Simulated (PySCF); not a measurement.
**Two-photon absorption: 3-bromothiophene, C₄H₃BrS**

Molfile (atoms numbered from 1):
```
C4H3BrS
     RDKit          3D

  9  9  0  0  0  0  0  0  0  0999 V2000
    2.2118   -1.1896    1.1287 Br  0  0  0  0  0  0  0  0  0  0  0  0
    0.7846   -0.2634    0.3376 C   0  0  0  0  0  0  0  0  0  0  0  0
   -0.4963   -0.8395    0.1522 C   0  0  0  0  0  0  0  0  0  0  0  0
   -1.3544    0.0373   -0.4390 C   0  0  0  0  0  0  0  0  0  0  0  0
   -0.6082    1.5365   -0.7616 S   0  0  0  0  0  0  0  0  0  0  0  0
    0.8791    1.0201   -0.1075 C   0  0  0  0  0  0  0  0  0  0  0  0
   -0.7526   -1.8476    0.4447 H   0  0  0  0  0  0  0  0  0  0  0  0
   -2.3890   -0.1226   -0.7005 H   0  0  0  0  0  0  0  0  0  0  0  0
    1.7370    1.6724   -0.0811 H   0  0  0  0  0  0  0  0  0  0  0  0
  1  2  1  0
  2  3  1  0
  3  4  2  0
  4  5  1  0
  5  6  1  0
  6  2  2  0
  3  7  1  0
  4  8  1  0
  6  9  1  0
M  END
```

Theory: PySCF 2.14.0, TDDFT CAM-B3LYP/def2-TZVPD excited states, vertical, gas phase. Geometry: PBE0-D3(BJ)/def2-TZVP.

The calculation is non-relativistic, which matters for the atoms heavier than Zn.

How strongly do the lowest singlets absorb one photon, and two photons of half the energy?

δ for parallel linear polarisation; σ at the peak of a Lorentzian of half width 0.1 eV, single beam; Ω is circular over linear.
```
state  E (eV)      f  photon λ (nm)  δ (au)  σ (GM)     Ω                                  main
   S1    5.46  0.000            454    15.9    0.17  1.50    HOMO→LUMO+1 0.68, HOMO→LUMO+7 0.14
   S2    5.52  0.085            449    35.9    0.40  1.41                        HOMO→LUMO 0.92
   S3    5.88  0.071            422    14.5    0.18  1.37                      HOMO−1→LUMO 0.86
   S4    6.13  0.001            404    0.42    0.01  1.50  HOMO→LUMO+2 0.29, HOMO−1→LUMO+1 0.25
   S5    6.19  0.000            401    0.77    0.01  1.50  HOMO−1→LUMO+1 0.37, HOMO→LUMO+2 0.23
   S6    6.48  0.021            383    23.1    0.35  1.50    HOMO→LUMO+3 0.42, HOMO→LUMO+2 0.20
```

Among these, the strongest one-photon state is S2, the strongest two-photon state S2, with a dipole change of 2.3 D (relaxed, norm of the difference vector).

Time and hardware: the PySCF run behind this (9 atoms in its input) took 64 s of wall time on one thread of Arm Neoverse V2. The host was shared, so the time is rough.
